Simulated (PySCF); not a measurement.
Isomers of C2H12N2OSi3.

All values: PBE0/pcSseg-1 (PySCF) at GFN2-xTB geometries, gas phase, one conformer each.

Question: Rank by HOMO–LUMO gap, lowest first.
A. `[CH3:1][C@@H:2]1[NH:3][Si@H:4]([NH:5][SiH3:6])[O:7][SiH2:8]1` with N3–Si4–N5–Si6 84°, C1–C2–N3–Si4 -134°, C2–N3–Si4–N5 129°, N3–Si4–O7–Si8 -11°, Si4–O7–Si8–C2 6°
B. `[CH3:1][N:2]([CH:3]=[O:4])[SiH2:5][N:6]([SiH3:7])[SiH3:8]` with C1–N2–C3–O4 -179°, C1–N2–Si5–N6 -2°, N2–Si5–N6–Si7 92°
C. `[CH3:1][N:2]([SiH3:3])[C:4](=[O:5])[Si@H:6]([NH2:7])[SiH3:8]` with C1–N2–C4–O5 179°, N2–C4–Si6–N7 52°, C4–Si6–N7–H 49° and -174°
D. `[NH2:1][Si@@H:2]1[CH2:3][SiH2:4][O:5][CH2:6][SiH2:7][NH:8]1` with H–N1–Si2–C3 -65° and 71°, N1–Si2–C3–Si4 -59°, Si2–C3–Si4–O5 -70°, C3–Si4–O5–C6 62°, Si4–O5–C6–Si7 -67°
E. `[CH3:1][C:2](=[O:3])[NH:4][Si@@H:5]([NH2:6])[SiH2:7][SiH3:8]` with C1–C2–N4–Si5 -179°, C2–N4–Si5–N6 -130°, N4–Si5–N6–H -167° and 61°, N4–Si5–Si7–Si8 65°
F. `[CH3:1][NH:2][Si@H:3]1[NH:4][SiH2:5][CH2:6][SiH2:7][O:8]1` with C1–N2–Si3–N4 65°, N2–Si3–N4–Si5 130°, Si3–N4–Si5–C6 18°, N4–Si5–C6–Si7 -44°, Si5–C6–Si7–O8 40°

Answer: C (6.28 eV), E (6.88 eV), A (7.04 eV), F (7.24 eV), B (7.44 eV), D (7.59 eV).

Question: Rank by HOMO energy, highest first.
A. `[CH3:1][N:2]1[CH2:3][Si@:4]([NH2:5])([O:6][SiH3:7])[SiH2:8]1` with C3–Si4–N5–H 57° and -165°, C3–Si4–O6–Si7 -28°
B. `[CH3:1][NH:2][Si@H:3]1[NH:4][SiH2:5][CH2:6][SiH2:7][O:8]1` with C1–N2–Si3–N4 65°, N2–Si3–N4–Si5 130°, Si3–N4–Si5–C6 18°, N4–Si5–C6–Si7 -44°, Si5–C6–Si7–O8 40°
C. `[CH3:1][C@@H:2]1[NH:3][Si@H:4]([NH:5][SiH3:6])[O:7][SiH2:8]1` with N3–Si4–N5–Si6 84°, C1–C2–N3–Si4 -134°, C2–N3–Si4–N5 129°, N3–Si4–O7–Si8 -11°, Si4–O7–Si8–C2 6°
D. `[NH2:1][Si@@H:2]1[CH2:3][CH2:4][Si@H:5]([NH:6][SiH3:7])[O:8]1` with H–N1–Si2–C3 -79° and 149°, C4–Si5–N6–Si7 71°, N1–Si2–C3–C4 -139°, Si2–C3–C4–Si5 28°, C3–C4–Si5–N6 96°, C4–Si5–O8–Si2 0°
E. `[CH3:1][N:2]([CH:3]=[O:4])[SiH2:5][N:6]([SiH3:7])[SiH3:8]` with C1–N2–C3–O4 -179°, C1–N2–Si5–N6 -2°, N2–Si5–N6–Si7 92°
F. `[NH2:1][Si@H:2]1[CH2:3][O:4][SiH2:5][CH2:6][SiH2:7][NH:8]1` with H–N1–Si2–C3 180° and 46°, N1–Si2–C3–O4 146°, Si2–C3–O4–Si5 54°, C3–O4–Si5–C6 -59°, O4–Si5–C6–Si7 -32°

Answer: A (-6.02 eV), B (-6.59 eV), C (-6.71 eV), F (-6.95 eV), D (-7.09 eV), E (-7.54 eV).

Question: Rank by dipole moment, highest first.
A. `[CH3:1][N:2]([CH:3]=[O:4])[SiH2:5][N:6]([SiH3:7])[SiH3:8]` with C1–N2–C3–O4 -179°, C1–N2–Si5–N6 -2°, N2–Si5–N6–Si7 92°
B. `[CH3:1][C@@H:2]1[NH:3][Si@H:4]([NH:5][SiH3:6])[O:7][SiH2:8]1` with N3–Si4–N5–Si6 84°, C1–C2–N3–Si4 -134°, C2–N3–Si4–N5 129°, N3–Si4–O7–Si8 -11°, Si4–O7–Si8–C2 6°
C. `[CH3:1][N:2]1[CH2:3][Si@:4]([NH2:5])([O:6][SiH3:7])[SiH2:8]1` with C3–Si4–N5–H 57° and -165°, C3–Si4–O6–Si7 -28°
D. `[NH2:1][Si@H:2]1[CH2:3][O:4][SiH2:5][CH2:6][SiH2:7][NH:8]1` with H–N1–Si2–C3 180° and 46°, N1–Si2–C3–O4 146°, Si2–C3–O4–Si5 54°, C3–O4–Si5–C6 -59°, O4–Si5–C6–Si7 -32°
E. `[NH2:1][Si@@H:2]1[CH2:3][CH2:4][Si@H:5]([NH:6][SiH3:7])[O:8]1` with H–N1–Si2–C3 -79° and 149°, C4–Si5–N6–Si7 71°, N1–Si2–C3–C4 -139°, Si2–C3–C4–Si5 28°, C3–C4–Si5–N6 96°, C4–Si5–O8–Si2 0°
F. `[CH3:1][C:2](=[O:3])[NH:4][Si@@H:5]([NH2:6])[SiH2:7][SiH3:8]` with C1–C2–N4–Si5 -179°, C2–N4–Si5–N6 -130°, N4–Si5–N6–H -167° and 61°, N4–Si5–Si7–Si8 65°

Answer: F (4.16 D), A (3.50 D), D (2.48 D), E (1.84 D), B (1.55 D), C (0.89 D).

All values together:

```json
{"SMILES": "N[Si@@H]1CC[Si@H](N[SiH3])O1", "μ (D)": "1.84", "HOMO (eV)": "-7.09", "LUMO (eV)": "0.38", "lowest IAO charge (e)": "-0.957 (N)", "highest IAO charge (e)": "+1.235 (Si)", "lowest Hirshfeld charge (e)": "-0.333 (N)", "highest Hirshfeld charge (e)": "+0.443 (Si)"}
{"SMILES": "NC(=O)[SiH2]N([SiH3])C[SiH3]", "μ (D)": "4.23", "HOMO (eV)": "-6.51", "LUMO (eV)": "-0.31", "lowest IAO charge (e)": "-0.766 (N)", "highest IAO charge (e)": "+0.827 (Si)", "lowest Hirshfeld charge (e)": "-0.259 (N)", "highest Hirshfeld charge (e)": "+0.349 (Si)"}
{"SMILES": "CN[Si@H]1N[SiH2]C[SiH2]O1", "μ (D)": "1.27", "HOMO (eV)": "-6.59", "LUMO (eV)": "0.65", "lowest IAO charge (e)": "-0.977 (N)", "highest IAO charge (e)": "+1.333 (Si)", "lowest Hirshfeld charge (e)": "-0.342 (N)", "highest Hirshfeld charge (e)": "+0.452 (Si)"}
{"SMILES": "CC(=O)N[Si@@H](N)[SiH2][SiH3]", "μ (D)": "4.16", "HOMO (eV)": "-7.06", "LUMO (eV)": "-0.18", "lowest IAO charge (e)": "-0.835 (N)", "highest IAO charge (e)": "+0.867 (Si)", "lowest Hirshfeld charge (e)": "-0.319 (N)", "highest Hirshfeld charge (e)": "+0.343 (Si)"}
{"SMILES": "N[Si@]1(O[SiH3])CC[SiH2]N1", "μ (D)": "0.92", "HOMO (eV)": "-6.92", "LUMO (eV)": "0.36", "lowest IAO charge (e)": "-0.956 (N)", "highest IAO charge (e)": "+1.412 (Si)", "lowest Hirshfeld charge (e)": "-0.341 (N)", "highest Hirshfeld charge (e)": "+0.485 (Si)"}
{"SMILES": "CN(C=O)[SiH2]N([SiH3])[SiH3]", "μ (D)": "3.50", "HOMO (eV)": "-7.54", "LUMO (eV)": "-0.10", "lowest IAO charge (e)": "-1.046 (N)", "highest IAO charge (e)": "+0.983 (Si)", "lowest Hirshfeld charge (e)": "-0.346 (N)", "highest Hirshfeld charge (e)": "+0.388 (Si)"}
{"SMILES": "CN([SiH3])C(=O)[Si@H](N)[SiH3]", "μ (D)": "3.70", "HOMO (eV)": "-7.31", "LUMO (eV)": "-1.03", "lowest IAO charge (e)": "-0.843 (N)", "highest IAO charge (e)": "+0.740 (Si)", "lowest Hirshfeld charge (e)": "-0.313 (N)", "highest Hirshfeld charge (e)": "+0.321 (Si)"}
{"SMILES": "C=C[Si@@H](N)N([SiH3])[SiH2]O", "μ (D)": "3.61", "HOMO (eV)": "-7.44", "LUMO (eV)": "-0.70", "lowest IAO charge (e)": "-1.056 (N)", "highest IAO charge (e)": "+1.129 (Si)", "lowest Hirshfeld charge (e)": "-0.352 (N)", "highest Hirshfeld charge (e)": "+0.419 (Si)"}
{"SMILES": "C[C@@H]1N[Si@H](N[SiH3])O[SiH2]1", "μ (D)": "1.55", "HOMO (eV)": "-6.71", "LUMO (eV)": "0.33", "lowest IAO charge (e)": "-0.965 (N)", "highest IAO charge (e)": "+1.322 (Si)", "lowest Hirshfeld charge (e)": "-0.336 (N)", "highest Hirshfeld charge (e)": "+0.455 (Si)"}
{"SMILES": "N[Si@@H]1C[SiH2]OC[SiH2]N1", "μ (D)": "1.40", "HOMO (eV)": "-7.13", "LUMO (eV)": "0.46", "lowest IAO charge (e)": "-0.946 (N)", "highest IAO charge (e)": "+1.135 (Si)", "lowest Hirshfeld charge (e)": "-0.331 (N)", "highest Hirshfeld charge (e)": "+0.415 (Si)"}
{"SMILES": "CN1C[Si@](N)(O[SiH3])[SiH2]1", "μ (D)": "0.89", "HOMO (eV)": "-6.02", "LUMO (eV)": "0.17", "lowest IAO charge (e)": "-0.874 (O)", "highest IAO charge (e)": "+1.121 (Si)", "lowest Hirshfeld charge (e)": "-0.315 (N)", "highest Hirshfeld charge (e)": "+0.394 (Si)"}
{"SMILES": "N[Si@H]1CO[SiH2]C[SiH2]N1", "μ (D)": "2.48", "HOMO (eV)": "-6.95", "LUMO (eV)": "0.44", "lowest IAO charge (e)": "-0.953 (N)", "highest IAO charge (e)": "+1.134 (Si)", "lowest Hirshfeld charge (e)": "-0.335 (N)", "highest Hirshfeld charge (e)": "+0.409 (Si)"}
```

Conformers: `[NH2:1][Si@@H:2]1[CH2:3][CH2:4][Si@H:5]([NH:6][SiH3:7])[O:8]1` with H–N1–Si2–C3 -79° and 149°, C4–Si5–N6–Si7 71°, N1–Si2–C3–C4 -139°, Si2–C3–C4–Si5 28°, C3–C4–Si5–N6 96°, C4–Si5–O8–Si2 0°; `[NH2:1][C:2](=[O:3])[SiH2:4][N:5]([SiH3:6])[CH2:7][SiH3:8]` with H–N1–C2–O3 0° and 180°, N1–C2–Si4–N5 178°, C2–Si4–N5–Si6 1°, Si4–N5–C7–Si8 -93°; `[CH3:1][NH:2][Si@H:3]1[NH:4][SiH2:5][CH2:6][SiH2:7][O:8]1` with C1–N2–Si3–N4 65°, N2–Si3–N4–Si5 130°, Si3–N4–Si5–C6 18°, N4–Si5–C6–Si7 -44°, Si5–C6–Si7–O8 40°; `[CH3:1][C:2](=[O:3])[NH:4][Si@@H:5]([NH2:6])[SiH2:7][SiH3:8]` with C1–C2–N4–Si5 -179°, C2–N4–Si5–N6 -130°, N4–Si5–N6–H -167° and 61°, N4–Si5–Si7–Si8 65°; `[NH2:1][Si@:2]1([O:3][SiH3:4])[CH2:5][CH2:6][SiH2:7][NH:8]1` with H–N1–Si2–O3 -34° and -172°, N1–Si2–O3–Si4 -72°, N1–Si2–C5–C6 -94°, Si2–C5–C6–Si7 -37°, C5–C6–Si7–N8 28°, C6–Si7–N8–Si2 -7°; `[CH3:1][N:2]([CH:3]=[O:4])[SiH2:5][N:6]([SiH3:7])[SiH3:8]` with C1–N2–C3–O4 -179°, C1–N2–Si5–N6 -2°, N2–Si5–N6–Si7 92°; `[CH3:1][N:2]([SiH3:3])[C:4](=[O:5])[Si@H:6]([NH2:7])[SiH3:8]` with C1–N2–C4–O5 179°, N2–C4–Si6–N7 52°, C4–Si6–N7–H 49° and -174°; `[CH2:1]=[CH:2][Si@@H:3]([NH2:4])[N:5]([SiH3:6])[SiH2:7][OH:8]` with C1–C2–Si3–N4 8°, C2–Si3–N4–H -67° and 63°, C2–Si3–N5–Si6 18°, Si3–N5–Si7–O8 19°, N5–Si7–O8–H 9°; `[CH3:1][C@@H:2]1[NH:3][Si@H:4]([NH:5][SiH3:6])[O:7][SiH2:8]1` with N3–Si4–N5–Si6 84°, C1–C2–N3–Si4 -134°, C2–N3–Si4–N5 129°, N3–Si4–O7–Si8 -11°, Si4–O7–Si8–C2 6°; `[NH2:1][Si@@H:2]1[CH2:3][SiH2:4][O:5][CH2:6][SiH2:7][NH:8]1` with H–N1–Si2–C3 -65° and 71°, N1–Si2–C3–Si4 -59°, Si2–C3–Si4–O5 -70°, C3–Si4–O5–C6 62°, Si4–O5–C6–Si7 -67°; `[CH3:1][N:2]1[CH2:3][Si@:4]([NH2:5])([O:6][SiH3:7])[SiH2:8]1` with C3–Si4–N5–H 57° and -165°, C3–Si4–O6–Si7 -28°; `[NH2:1][Si@H:2]1[CH2:3][O:4][SiH2:5][CH2:6][SiH2:7][NH:8]1` with H–N1–Si2–C3 180° and 46°, N1–Si2–C3–O4 146°, Si2–C3–O4–Si5 54°, C3–O4–Si5–C6 -59°, O4–Si5–C6–Si7 -32°.

Time and hardware: 12 timed runs behind this (PBE0/pcSseg-1 NMR shielding; inputs of 20 atoms) took 41 s to 2.6 min of wall time each (median 72 s), on one thread of various Arm Neoverse and Intel Xeon processors. The hosts were shared with other jobs.
